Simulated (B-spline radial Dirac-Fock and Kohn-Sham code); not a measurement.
Elastic and transport cross sections of americium for electrons

Level of theory: relativistic (Dirac) partial waves in the static field of the Dirac-Fock atom with Furness-McCarthy exchange, without polarisation or absorption potentials; a B-spline atomic structure program. σ_tr1 and σ_tr2 weight the cross section with 1 − P₁ and 1 − P₂ of cos θ; "backward" is the share scattered beyond 90°.

```
energy (eV)  σ (a₀²)  σ_tr1 (a₀²)  σ_tr2 (a₀²)  σ/σ_tr1  backward (%)
      13000     3.67        0.142        0.222     25.9           1.1
      13600     3.58        0.133        0.210     26.9           1.1
      14200     3.49        0.125        0.200     27.9           1.0
      14600     3.44        0.120        0.193     28.6           1.0
      18200     3.02       0.0879        0.147     34.4          0.80
      19400     2.91       0.0802        0.136     36.3          0.75
      20000     2.86       0.0767        0.131     37.2          0.73
      29000     2.29       0.0447       0.0808     51.2          0.50
      30000     2.24       0.0426       0.0773     52.7          0.48
      39000     1.91       0.0289       0.0544     66.2          0.37
      50000     1.65       0.0200       0.0389     82.2          0.28
      63000     1.43       0.0142       0.0283      101          0.22
      99600     1.10      0.00721       0.0151      152          0.13
     100000     1.09      0.00716       0.0150      153          0.13
     112000        ?            ?            ?        ?             ?
     119000    0.993      0.00554       0.0118      179          0.10
     200000    0.758      0.00257      0.00572      295         0.054
     300000    0.634      0.00142      0.00326      447         0.031
```

Question: Fill in the row for 112 keV.

Answer: σ = 1.03 a₀², σ_tr1 = 0.00606 a₀², σ_tr2 = 0.0128 a₀², σ/σ_tr1 = 170, backward 0.11 %. The ratio σ/σ_tr1 is roughly the number of elastic collisions that randomise the direction.

Values without a named source are computed, but for edge energies of neutral atoms, which are taken from tables.
